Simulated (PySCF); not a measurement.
## The second ionisation energy along the 6p block

Calculated with PySCF 2.14 from differences of total energies of unrestricted determinants, without spin-orbit coupling. Values in eV. The last column holds reference values (NIST; (s) semi-empirical, (t) theoretical, else measured). Unmarked ones compare directly (S terms, centres of terms, or small fine structure); those marked * lie between the lowest fine-structure levels and include a spin-orbit shift.

```tsv
element	configurations	PBE0	r2SCAN	SCS-MP2 (valence)	MP2 (valence and next inner shell)	SCS-MP2 (valence and next inner shell)	CCSD(T) (valence)	reference
Tl (aug-cc-pwCVTZ-DK3, spin-free X2C)	[Xe] 4f14 5d10 6s2 → [Xe] 4f14 5d10 6s1	20.180	20.356	19.029	20.538	20.393	19.102	20.428
Pb (aug-cc-pwCVTZ-DK3, spin-free X2C)	[Xe] 4f14 5d10 6s2 6p1 → [Xe] 4f14 5d10 6s2	13.767	13.839	13.420	13.670	13.569	13.494	13.869
Bi (aug-cc-pwCVTZ-DK3, spin-free X2C)	[Xe] 4f14 5d10 6s2 6p2 → [Xe] 4f14 5d10 6s2 6p1	15.841	15.929	15.549	15.859	15.715	15.659	16.703 *
Po (aug-cc-pwCVTZ-DK3, spin-free X2C)	[Xe] 4f14 5d10 6s2 6p3 → [Xe] 4f14 5d10 6s2 6p2	17.942	18.073	17.731	18.093	17.901	17.871	19.3 ± 1.7 (s) *
At (aug-cc-pwCVTZ-DK3, spin-free X2C)	[Xe] 4f14 5d10 6s2 6p4 → [Xe] 4f14 5d10 6s2 6p3	17.746	17.686	17.379	17.543	17.532	17.464	17.88 ± 0.02 (s) *
Rn (aug-cc-pwCVTZ-DK3, spin-free X2C)	[Xe] 4f14 5d10 6s2 6p5 → [Xe] 4f14 5d10 6s2 6p4	19.864	19.810	19.560	19.796	19.727	19.621	18.99 ± 0.06 (t) *
```

For Bi, Po, At, Rn a determinant mixes LS terms or the coupling is close to jj, so these rows are model values.

"Valence" correlates the outer s and p shells and, in groups 3 to 12 and the f block, the outer d or f shell, open or full, or the next shell where the ion has no valence electron left; the wider scheme adds the next inner shell.
